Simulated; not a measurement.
All-electron atom: Pa LXXIV in [Ar] (the NIST ground configuration).

Method: non-relativistic Kohn-Sham, LB94 model potential, spin-polarised, spherical densities, point nucleus; relativity is left out, which matters for an element this heavy; computed with a radial shooting solver on a logarithmic mesh with Libxc functionals.

Energy parts (hartree):
part                   energy
kinetic            18670.4108
electron-nucleus  -38856.5227
Hartree             1724.9585
(The LB94 potential has no energy functional, so no total or exchange-correlation energy is given.)

Orbitals (lengths in bohr, moments of r in powers of bohr; r(max) is where P^2 peaks; r(90%) holds 90 % of the orbital's charge):
orbital  occ.  eigenvalue (hartree)  <1/r>      <r^2>   r(max)  r(90%)
1s          2             -3842.690  90.49  0.0003683  0.01103  0.0295
2s          2             -845.5028  21.67   0.005535  0.05943   0.105
2p          6             -827.3930  21.67   0.004061  0.04600  0.0933
3s          2             -345.9964  9.105    0.02990   0.1548   0.234
3p          6             -338.7039  9.082    0.02683   0.1443   0.225
3d          0             -327.5872  9.013    0.01955   0.1104   0.198
4s          0             -187.7685  4.979    0.09912   0.3016   0.417

The highest occupied level is 3p at -9216.6 eV. Summed over all electrons, <r^2> = 0.2570 bohr^2, which gives a Langevin (diamagnetic) susceptibility term of -0.204 x 10^-6 cm^3/mol. For comparison, the ionisation energy in NIST's Atomic Spectra Database is 9460 eV (theoretical). In exact Kohn-Sham theory the highest level is minus the ionisation energy, but local and semilocal functionals leave it too shallow, through self-interaction and a potential that decays too fast; potentials with the right tail come closer. The electron density at the nucleus is 5.428e+05 e/bohr^3.

The calculation behind this took 0.1 s of wall time on one thread (processor not recorded).
